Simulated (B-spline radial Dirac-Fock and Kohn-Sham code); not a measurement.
## X-ray lines that fill the M5 vacancy in At

System: the At atom, 1s2 2s2 2p6 3s2 3p6 3d10 4s2 4p6 4d10 4f14 5s2 5p6 5d10 6s2 6p5.

Calculated with a B-spline atomic structure program, using independent-particle radiative and Coulomb Auger rates from relativistic LDA hole-state orbitals, with Dirac-Fock energies.

```
 line  multipole  energy (eV)  rate (s⁻¹)  share (%)
  Mζ1         E1       2023.9    4.40e+12       2.95
  Mα2         E1       2576.5    6.98e+12       4.69
  Mα1         E1       2582.8    1.37e+14       91.7
M5-O3         E1            –    8.93e+11      0.599
M5-P3         E1       2781.0    8.70e+10     0.0584
```

The listed lines hold 100.0 % of the radiative rate. A dash stands for an energy that rests on an unreliable hole state. The radiative width is 0.0981 eV in the length form and 0.0985 eV in the velocity form; the two differ because the transition energies are not eigenvalue differences of the potential that gave the orbitals.
